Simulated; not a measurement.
Results of a calculation; reference values are marked as such.
Valence configurations of the hassium ion Hs+ (all share [Rn]). Level of theory: Dirac Kohn-Sham, PBEsol, spin-unpolarised, spherical densities, point nucleus; open shells fill j = l - 1/2 first (a radial shooting solver on a logarithmic mesh with Libxc functionals). Energies are relative to 5f14 6d5 7s2; eigenvalues in eV.

\begin{tabular}{lrrrrrr}
valence & E (eV) & e(5f5/2) & e(5f7/2) & e(6d3/2) & e(6d5/2) & e(7p1/2) \\ \hline
5f14 6d5 7s2 & 0.000 & -53.734 & -49.247 & -14.988 & -12.895 & - \\
5f14 6d6 7s1 & 2.844 & -52.165 & -47.681 & -13.975 & -11.968 & - \\
5f14 6d4 7s2 7p1 & 4.046 & -56.576 & -52.085 & -17.006 & - & -10.302 \\
5f14 6d7 & 5.987 & -50.715 & -46.233 & -13.037 & -11.110 & - \\
5f14 6d5 7s1 7p1 & 6.364 & -54.890 & -50.402 & -15.931 & -13.794 & -9.867 \\
5f14 6d6 7p1 & 9.021 & -53.310 & -48.825 & -14.919 & -12.867 & -9.451 \\
5f14 6d4 7s1 7p2 & 10.718 & -57.698 & -53.206 & -17.904 & - & -10.847 \\
5f13 6d6 7s2 & 38.810 & -59.968 & -55.348 & -16.398 & -14.071 & - \\
5f12 6d7 7s2 & 82.573 & -66.225 & -61.473 & -17.774 & -15.216 & - \\
5f12 6d5 7s2 7p2 & 95.492 & -72.312 & -67.550 & -22.142 & -19.315 & -11.844 \\
\end{tabular}

NIST lists [Rn] 5f14 6d5 7s2 as the ground configuration; this level of theory agrees among the configurations tried. The energies are those of spherical spin-averaged densities, not of single terms.

Cost: 10 timed runs behind this took 0.17 to 0.19 s of wall time each (median 0.18 s), on one thread (processor not recorded).
